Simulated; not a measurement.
The numbers below are computed, except where a source is named.
Zr I, 40 electrons, occupied as [Kr] 4d2 5s2 (the NIST ground configuration).

Level of theory: Dirac Kohn-Sham, PBE, spin-unpolarised, spherical densities, point nucleus; open shells fill j = l - 1/2 first (a radial shooting solver on a logarithmic mesh with Libxc functionals).

Energy parts (hartree):
part                       energy
total                 -3598.96165
kinetic                3719.29522
electron-nucleus      -8685.55982
Hartree                1481.38583
exchange-correlation   -114.08288

Orbitals (lengths in bohr, moments of r in powers of bohr; <r^-3> diverges for s and p1/2):
orbital  occ.  eigenvalue (hartree)      <r^4>  <r^-3>      <r>  small-component weight
1s1/2       2             -654.7688  8.871e-06       -  0.03706                2.12e-02
2s1/2       2             -90.70504   0.001672       -   0.1623                4.31e-03
2p1/2       2             -83.02872   0.001121       -   0.1387                4.31e-03
2p3/2       4             -79.87350   0.001242    2035   0.1430                4.18e-03
3s1/2       2             -14.86364    0.09052       -   0.4583                1.12e-03
3p1/2       2             -12.00632    0.09611       -   0.4549                1.07e-03
3p3/2       4             -11.50403     0.1049   327.8   0.4654                1.03e-03
3d3/2       4              -6.46808     0.1197   46.45   0.4505                9.16e-04
3d5/2       6              -6.37633     0.1232   44.48   0.4540                9.06e-04
4s1/2       2              -1.99969      4.259       -    1.213                2.35e-04
4p1/2       2              -1.23468      7.033       -    1.348                1.92e-04
4p3/2       4              -1.16955      7.726   42.59    1.379                1.85e-04
5s1/2       2              -0.16264      409.2       -    3.733                2.73e-05
4d3/2       2              -0.13380      99.16   2.483    2.286                7.78e-05
4d5/2       0              -0.12908      105.0   2.350    2.315                7.61e-05

The highest occupied level is 4d3/2 at -3.641 eV. For comparison, the ionisation energy in NIST's Atomic Spectra Database is 6.634 eV (measured). In exact Kohn-Sham theory the highest level is minus the ionisation energy, but local and semilocal functionals leave it too shallow, through self-interaction and a potential that decays too fast; potentials with the right tail come closer.

Beside tabulated values, note that spin-unpolarised runs miss the spin-polarisation part of the exchange energy of open shells.

Time and hardware: the calculation behind this took 0.17 s (wall time) on one thread (processor not recorded).
